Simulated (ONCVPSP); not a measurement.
## Zr ONCV: all-electron and pseudo phase curves

Zr, optimised norm-conserving Vanderbilt (ONCV), made with ONCVPSP 4.0.1 (PBEsol, scalar-relativistic). Core [Ar] 3d10, reference 4s2 4p6 4d2 5s1.75 5p0.25. Waves: 4s+5s: rc 2.35 bohr, ncon 4, nbas 8, qcut 5.8 1/bohr, 3 projectors, debl 1.7 Ha; 4p+5p: rc 2.65 bohr, ncon 4, nbas 9, qcut 4.2 1/bohr, 2 projectors; 4d: rc 1.75 bohr, ncon 4, nbas 7, qcut 5.5 1/bohr, 1 projector. Local part: polynomial inside 1.15 bohr (lpopt 5, dvloc0 0 Ha). Core correction: Teter function fitted to the true core (icmod 2), fcfact 0.66.

The phase is arctan(r·R′/R) of the radial function R(r), unwrapped; energies in Ha, scanned from -4 to 5 Ha. A pole is an energy at which the radial function vanishes at the test radius. The pseudo phase is shifted by a multiple of π to meet the all-electron one at the reference energy, and phase errors are pseudo minus all-electron; the curves can meet again beyond the range given. Levels narrower than the energy grid can be missing from the lists of poles.

```json
{"channel": "s", "radius (bohr)": "2.39", "reference energy (Ha)": "-0.17", "poles, all-electron": "-1.94, 2.26", "poles, pseudo": "-1.94, 2.26", "unbroken range about the reference energy with phases within 0.05 rad": "below 4.4", "phase error 1 Ha above the reference energy (rad)": "+0.000"}
{"channel": "p", "radius (bohr)": "2.70", "reference energy (Ha)": "-0.06", "poles, all-electron": "-1.14, 1.97", "poles, pseudo": "-1.14, 1.99, 4.34", "unbroken range about the reference energy with phases within 0.05 rad": "below 3.2", "phase error 1 Ha above the reference energy (rad)": "+0.002"}
{"channel": "d", "radius (bohr)": "1.77", "reference energy (Ha)": "-0.14", "poles, all-electron": "1.50", "poles, pseudo": "1.47", "unbroken range about the reference energy with phases within 0.05 rad": "below 3.1", "phase error 1 Ha above the reference energy (rad)": "-0.002"}
```

Note: no bound ghost flagged; GHOST(+) flagged for p at 118.0 eV, s at 159.6 eV.

Phases in the p channel:

```
E (Ha)  all-electron  pseudo
 -3.98         1.409   1.409
 -3.50         1.394   1.394
 -3.02         1.375   1.375
 -2.54         1.346   1.346
 -2.06         1.298   1.298
 -1.58         1.160   1.160
 -1.10        -1.629  -1.629
 -0.62        -1.923  -1.923
 -0.14        -2.309  -2.309
  0.34        -3.690  -3.689
  0.82        -4.400  -4.398
  1.30        -4.590  -4.588
  1.78        -4.684  -4.682
  2.26        -4.754  -4.751
  2.74        -4.830  -4.830
  3.22        -4.963  -5.008
  3.70        -5.493  -7.159
  4.18        -7.292  -7.796
  4.66        -7.635  -7.961
```

Time and hardware: the ONCVPSP run behind this took 5 s of wall time on one thread (processor not recorded).
